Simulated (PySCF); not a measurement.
C₆ coefficients of unlike pairs at UHF

Calculated with PySCF 2.14 from the dipole response of each species, C₆(A,B) = (3/π) ∫ α_A(iu) α_B(iu) du, in atomic units, from isotropic polarisabilities. For ions this is the dispersion term alone; charge-induced terms of lower order in 1/R come first.

| species | configuration | basis | relativity | α (bohr³) | C₆ (like pair) |
| --- | --- | --- | --- | --- | --- |
| Co²⁺ | [Ar] 3d7 (4F) | aug-cc-pwCVTZ-DK (10s9p7d4f3g) | spin-free X2C | 2.908 | 8.201 |
| B³⁺ | 1s2 (1S) | x2c-QZVPPall with one added diffuse shell each of s, p, d, f type (8s5p4d3f1g) | spin-free X2C | 0.01652 | 0.001668 |
| Te | [Kr] 4d10 5s2 5p4 (3P) | aug-cc-pVQZ-DK3 (9s8p6d3f2g) | spin-free X2C | 38.02 | 414.9 |
| At | [Xe] 4f14 5d10 6s2 6p5 (2P) | aug-cc-pVTZ-DK3 (9s8p6d3f) | spin-free X2C | 37.96 | 459.2 |

Q: Estimate C₆ for Te with Co²⁺.

A: The integral gives 49.52. The combination rule 2 C_A C_B / (C_A α_B/α_A + C_B α_A/α_B) gives 48.97 and the geometric mean 58.33.

No spin-orbit coupling is included.

The other pairs:

```csv
pair,C₆
"B³⁺, Co²⁺",0.09197
"At, Co²⁺",53.50
"At, Te",435.8
"Te, B³⁺",0.3891
"At, B³⁺",0.4297
```
